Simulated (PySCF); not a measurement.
Isomers of H6OSi3. Isolated molecules, 0 K electronic values unless said otherwise. One relaxed conformer stands for each flexible species; it need not be the lowest. Strings in code marks are SMILES.

Excitations are Tamm–Dancoff values on a coarser integration grid. The basis has no diffuse functions, so Rydberg states are missing or too high.

A: `O[SiH]1[SiH2][SiH2]1` (H–O–Si–Si torsion 43°)
B: `O=[Si]([SiH3])[SiH3]`
C: `[SiH3][Si@@H]1O[SiH2]1`
D: `[SiH]([SiH2]O)=[SiH2]` (H–O–Si–Si torsion 169°, O–Si–Si–Si torsion -23°)

Q: Order them by T1 excitation (TDA) (lowest first) at the level r2SCAN-D4/def2-TZVP run with PySCF.

A: D (1.62 eV), B (2.51 eV), A (3.25 eV), C (3.42 eV)
